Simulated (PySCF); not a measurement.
# Predicted spectroscopic data

Theoretical values (PySCF 2.14): structure optimised with GFN2-xTB, PBE0/pcSseg-1 with gauge-including orbitals. Non-relativistic Hamiltonian, a single conformation, no solvent model, equivalent nuclei averaged.

Shifts are taken against calculated references (same method and geometry level): ¹H and ¹³C against TMS. Splittings of carbon signals by F and P are missing where no couplings were computed. Where no couplings were computed, multiplicities follow the n + 1 count of equivalent neighbours, and m marks all less simple cases (inequivalent or close neighbours, rings, F or P nearby). Shifts are as computed. Against solution values, carbons near 30 ppm lie about +3 ppm off and those near 130 ppm about +5 ppm. Of 1211 compounds with measured shifts, 218 miss one by over three times the rms of a fit or turn the order of signals round; such compounds aren't used in these exercises.

**1.** SMILES c1c(/C=C\C)coc1, C7H8O. ¹H NMR (500 MHz, computed): δ 7.55 (m, 1H), 7.50 (m, 1H), 6.65 (d, 1H), 6.62 (m, 1H), 6.18 (m, 1H), 1.92 (d, 3H). ¹³C{¹H} NMR (computed): δ 147.0, 145.1, 133.2, 130.5, 129.5, 119.7, 18.7.

**2.** SMILES Fc1oncc1C1CC1, C6H6FNO. ¹H NMR (500 MHz, computed): δ 7.71 (m, 1H), 1.65 (m, 1H), 1.07 (m, 2H), 0.52 (m, 2H). ¹³C{¹H} NMR (computed): δ 181.7, 151.9, 105.2, 11.9, 5.7.

**3.** SMILES CC(=C)[C@H]1C=NCCC1, C8H13N. ¹H NMR (500 MHz, computed): δ 7.67 (d, 1H), 5.25 (m, 1H), 5.22 (m, 1H), 4.21 (m, 1H), 3.71 (m, 1H), 2.70 (m, 1H), 1.80 (s, 3H), 1.69 (m, 1H), 1.63 (m, 1H), 1.61 (m, 1H), 1.58 (m, 1H). ¹³C{¹H} NMR (computed): δ 169.3 (CH), 156.1 (C), 120.0 (CH2), 53.0 (CH2), 52.6 (CH), 27.9 (CH2), 25.7 (CH2), 21.3 (CH3).

Cost: 3 timed runs behind this (PBE0/pcSseg-1 NMR shielding; inputs of 15 to 22 atoms) took 32 to 45 s of wall time each, on one thread of Arm Neoverse N1 or Intel Xeon Platinum 8488C (where recorded). Some hosts were shared, so the times are rough.
